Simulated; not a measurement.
Reactions of `CCBNC`.

Isolated molecules relaxed with PBE0-D4/def2-TZVP; ΔE leaves out vibrations. CCSD(T)/CBS adds triple-zeta CCSD(T) − MP2 to the extrapolated MP2 energy (def2 sets, frozen cores). This one scheme is used for every species, atoms too. DFT in def2-TZVPP. B3LYP here is the variant with VWN-RPA as its local correlation; programs differ in this. No spin–orbit coupling; open shells (•) take unrestricted orbitals. Spin–orbit coupling would lower the free atoms: a little for B, C. For Br, Ga, Ge, Se outer-core shells are correlated without core-valence functions, so the limit isn't a true one: a few kJ/mol of doubt a bond, and 10 to 20 or more in all where bonds break to atoms. Scalar relativity is left out up to krypton. One conformer a species, not always the lowest.

```json
{"reaction": "`CCBNC` → B• + 3 C• + 10 H• + N•", "CCSD(T)/CBS(def2) (kJ/mol)": "?"}
{"reaction": "`CCBNC` + `[Cl][Zn][Br]` → `CNBBr` + `C[CH2][Zn][Cl]`", "CCSD(T)/CBS(def2) (kJ/mol)": "80"}
{"reaction": "`CCBNC` + H₂S → `CNBS` + `CC`", "CCSD(T)/CBS(def2) (kJ/mol)": "?"}
{"reaction": "`CCBNC` → `[BH]CC`• + `C[NH]`•", "CCSD(T)/CBS(def2) (kJ/mol)": "591"}
{"reaction": "`CCBNC` → `CC(C)BN`", "CCSD(T)/CBS(def2) (kJ/mol)": "-27"}
{"reaction": "`CCBNC` + H₂Se → `CCB[SeH]` + CH₃NH₂", "CCSD(T)/CBS(def2) (kJ/mol)": "60"}
{"reaction": "`CCBNC` + `N[SiH3]` → `CCBN[SiH3]` + CH₃NH₂", "CCSD(T)/CBS(def2) (kJ/mol)": "16"}
{"reaction": "`CCBNC` + `O[CH2][GeH3]` → `CC[BH][GeH3]` + `CNCO`", "CCSD(T)/CBS(def2) (kJ/mol)": "?"}
{"reaction": "`CCBNC` + `CC(C)[O][GaH][Cl]` → `C[CH2][Ga]([Cl])[O]C(C)C` + `BNC`", "CCSD(T)/CBS(def2) (kJ/mol)": "1"}
{"reaction": "`CCBNC` + `[CH3][Zn][NH2]` → `CNBN` + `C[CH2][Zn][CH3]`", "CCSD(T)/CBS(def2) (kJ/mol)": "-33"}
```

(1) Fill in the missing values. (Best estimate.)

Largest T1 diagnostic: 0.014, for `[CH3][Zn][NH2]`.

Answers

(1) The program gave: `CCBNC` → B• + 3 C• + 10 H• + N•: +5793.4 kJ/mol; `CCBNC` + H₂S → `CNBS` + `CC`: -67.2 kJ/mol; `CCBNC` + `O[CH2][GeH3]` → `CC[BH][GeH3]` + `CNCO`: +163.5 kJ/mol.

Wall times of runs on species here (3 to 20 atoms): PBE0-D4/def2-TZVPP single point (24 runs), 0.25 to 11 s each on 2 to 4 threads, plus one NVIDIA H100 GPU for 2 of the runs; CCSD(T)/def2-TZVPP single point (20 runs), 0.3 s to 14 min each on 2 to 4 threads, plus one NVIDIA H100 GPU for 2 of the runs. They ran on various AMD EPYC, Arm Neoverse and Intel Xeon processors (where recorded). Some hosts and some GPUs were shared, so the times are rough. The program was a development build.
